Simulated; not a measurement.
Reactions of CH2SeTe (`[Se]=C[TeH]`).

Program: an electronic-structure code. Geometries: PBE0-D4/def2-TZVP. ΔE: electronic, gas phase. CBS: MP2 limit from def2 TZ/QZ plus the TZ coupled-cluster correction, frozen cores. Functionals use def2-TZVPP. def2 core potentials past Kr. For Br, Ga, Ge, Se, Te outer-core shells are correlated without core-valence functions, which leaves a few kJ/mol of doubt a bond. Scalar relativity is left out up to krypton. One conformer a species, not always the lowest.

```json
{"reaction": "`[Se]=C[TeH]` + `[CH3][GaH][CH3]` → `[CH3][Ga]([CH3])[TeH]` + `C=[Se]`", "B2PLYP (kJ/mol)": "-131", "PBE-D4 (kJ/mol)": "-119", "MP2/CBS(def2) (kJ/mol)": "-135", "ωB97X-V (kJ/mol)": "-136", "CCSD(T)/CBS(def2) (kJ/mol)": "-139"}
{"reaction": "`[Se]=C[TeH]` + `C[CH2][AlH2]` → `[AlH2][CH2]C[TeH]` + `C=[Se]`", "B2PLYP (kJ/mol)": "33", "PBE-D4 (kJ/mol)": "42", "MP2/CBS(def2) (kJ/mol)": "30", "ωB97X-V (kJ/mol)": "24", "CCSD(T)/CBS(def2) (kJ/mol)": "23"}
{"reaction": "`[Se]=C[TeH]` + HBr → `[Se]=CBr` + H₂Te", "B2PLYP (kJ/mol)": "32", "PBE-D4 (kJ/mol)": "33", "MP2/CBS(def2) (kJ/mol)": "40", "ωB97X-V (kJ/mol)": "28", "CCSD(T)/CBS(def2) (kJ/mol)": "37"}
{"reaction": "`[Se]=C[TeH]` + `COC=S` → `COC(=S)[TeH]` + `C=[Se]`", "B2PLYP (kJ/mol)": "28", "PBE-D4 (kJ/mol)": "25", "MP2/CBS(def2) (kJ/mol)": "19", "ωB97X-V (kJ/mol)": "22", "CCSD(T)/CBS(def2) (kJ/mol)": "18"}
{"reaction": "`[Se]=C[TeH]` + `[OH][GeH3]` → `[OH][GeH2][TeH]` + `C=[Se]`", "B2PLYP (kJ/mol)": "-73", "PBE-D4 (kJ/mol)": "-65", "MP2/CBS(def2) (kJ/mol)": "-72", "ωB97X-V (kJ/mol)": "-81", "CCSD(T)/CBS(def2) (kJ/mol)": "-78"}
```

Largest T1 diagnostic: 0.017, for `COC=S`.

Wall times of runs on species here (2 to 11 atoms): PBE-D4/def2-TZVPP single point (13 runs), 0.3 to 3 s each; wB97X-V/def2-TZVPP single point (13 runs), 0.75 to 12 s each; PBE0-D4/def2-TZVP relaxation (13 runs), 1.4 to 46 s each; PBE0-D4/def2-TZVP vibrational analysis (12 runs), 1.5 s to 2.9 min each. They ran on 2 to 4 threads of various AMD EPYC, Arm Neoverse and Intel Xeon processors (where recorded). Some hosts were shared with other jobs. The program was a development build.
